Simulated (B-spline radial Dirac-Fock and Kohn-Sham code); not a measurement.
**Elastic scattering of 50 eV electrons by neutral tennessine**

Method: relativistic (Dirac) partial waves in the static field of the Dirac-Fock atom with Furness-McCarthy exchange, without polarisation or absorption potentials. Computed with a radial B-spline solver. Below a few hundred eV the neglected polarisation potential matters, most of all at small angles.

| θ (°) | dσ/dΩ (Å²/sr) | Sherman function |
| --- | --- | --- |
| 0 | 16.7 | 0.000 |
| 1 | 16.6 | -0.002 |
| 2 | 16.4 | -0.004 |
| 3 | 16.2 | -0.006 |
| 5 | 15.3 | -0.010 |
| 7 | 14.0 | -0.015 |
| 10 | 11.8 | -0.024 |
| 15 | 7.67 | -0.045 |
| 20 | 4.32 | -0.080 |
| 25 | 2.23 | -0.125 |
| 30 | 1.28 | -0.127 |
| 40 | 1.18 | 0.118 |
| 50 | 1.42 | 0.277 |
| 60 | 1.17 | 0.406 |
| 70 | 0.709 | 0.495 |
| 80 | 0.465 | 0.230 |
| 90 | 0.472 | -0.272 |
| 100 | 0.537 | -0.476 |
| 110 | 0.543 | -0.470 |
| 120 | 0.493 | -0.357 |
| 130 | 0.391 | -0.215 |
| 140 | 0.279 | -0.068 |
| 150 | 0.305 | 0.042 |
| 160 | 0.592 | 0.034 |
| 170 | 1.00 | 0.014 |
| 180 | 1.20 | 0.000 |

The total elastic cross section is 12.5 Å², the first transport cross section 7.00 Å² and the second, weighted with (3/2) sin²θ, 8.57 Å². The mean deflection is ⟨1 − cos θ⟩ = 0.562, and 24 % of the collisions scatter beyond 90°.

On this grid of angles the cross section has minima near 40°, 80°, 140°, from interference among the few low partial waves with large phase shifts.
